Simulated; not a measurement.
Total energies of InMe3 (C₃H₉In) from the program at r2SCAN-D4/def2-TZVP, gas phase (1 Eh = 27.2114 eV = 2625.5 kJ/mol). The reference geometry is relaxed at r2SCAN-D4/def2-SVP.

```xyz
13

In   -0.0035    0.0048    0.0023
C     1.6957    0.1479    1.3600
H     2.4394    0.8841    1.0212
H     2.1878   -0.8348    1.4458
H     1.3513    0.4297    2.3682
C    -1.6731   -1.3110    0.4835
H    -1.7555   -2.1022   -0.2798
H    -2.6184   -0.7446    0.4701
H    -1.5584   -1.7858    1.4690
C    -0.0260    1.1684   -1.8405
H    -0.9576    1.0319   -2.4090
H     0.8224    0.8721   -2.4790
H     0.0960    2.2396   -1.6118
```

```csv
state,geometry,energy (Eh)
charge 0 singlet,reference,-309.88941
charge 1 doublet,reference,-309.56934
free In atom (doublet),–,-190.18147
free C atom (triplet),–,-37.83292
free H atom (doublet),–,-0.49993
```

In the def2 sets In takes a core potential; there is no spin–orbit coupling.

**Question.** Work out the vertical ionisation energy to the doublet.

**Answer.** E(charge 1 doublet) − E(charge 0 singlet) = -309.56934 − (-309.88941) = 0.32007 Eh = 8.71 eV. For comparison, −ε of the highest occupied level is 6.08 eV at this level, 2.63 eV less.

**Question.** What is the binding energy per atom against free atoms?

**Answer.** Atoms: 1 × (-190.18147) + 3 × (-37.83292) + 9 × (-0.49993) = -308.17960 Eh. Binding: -308.17960 − (-309.88941) = 1.70981 Eh = 46.53 eV, or 3.58 eV for each of 13 atoms (no zero-point energy, no counterpoise term).

At r2SCAN-D4/def2-TZVP the gap within one spin of the charge 1 doublet nearly closes, so an electron or hole may be smeared out by delocalisation error.

Timing: of two timed runs behind this (r2SCAN-D4/def2-TZVP single point; inputs of 13 atoms), the shorter took 3.9 s of wall time and the longer 18 s, on 4 threads of AMD EPYC 7R43. Launch command: `dft run in.yaml --threads 4 --pin off --events-out ev --progress --plain --max-ram 3916MiB`. The hosts were shared with other jobs. The program was a development build.
